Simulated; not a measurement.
Reactions of `CB(N)B(O)Cl`.

Calculated with an electronic-structure code (gas phase, PBE0-D4/def2-TZVP geometries, no zero-point term in ΔE). CCSD(T)/CBS is the MP2 limit (def2-TZVPP, def2-QZVPP) plus CCSD(T) − MP2 in def2-TZVPP, frozen cores. This one scheme is used for every species. Functionals use def2-TZVPP. One conformer a species, not always the lowest. Close contacts that the SMILES don't draw, and that count in the energies: Cl···Al 2.56 Å in `C[CH]([AlH2])B(O)Cl`.

```tsv
reaction	r2SCAN-D4 (eV)	MP2/CBS(def2) (eV)	PBE0-D4 (eV)
`CB(N)B(O)Cl` + `BN` → `BNB(C)N` + `OBCl`	-0.92	-0.98	-0.89
`CB(N)B(O)Cl` + H₂S → `CB(N)S` + `OBCl`	-0.88	-0.92	-0.85
`CB(N)B(O)Cl` + `C[CH2][AlH2]` → `C[CH]([AlH2])B(O)Cl` + `CBN`	-0.67	-0.66	-0.63
`CB(N)B(O)Cl` + HCl → `CB(N)Cl` + `OBCl`	-1.19	-1.22	-1.14
```

(1) Give the CCSD(T)/CBS values in the same order. (Best estimate.)

Largest T1 diagnostic: 0.013, for `CB(N)B(O)Cl`.

## Answers

(1) Computed: -0.94, -0.83, -0.58, -1.14 eV.

Wall times of runs on species here: PBE0-D4/def2-TZVP vibrational analysis (10 runs), 1.5 s to 3.6 min each. They ran on 2 to 4 threads of AMD EPYC 7R13 or Arm Neoverse V1 (where recorded). Some shared hosts; development build.
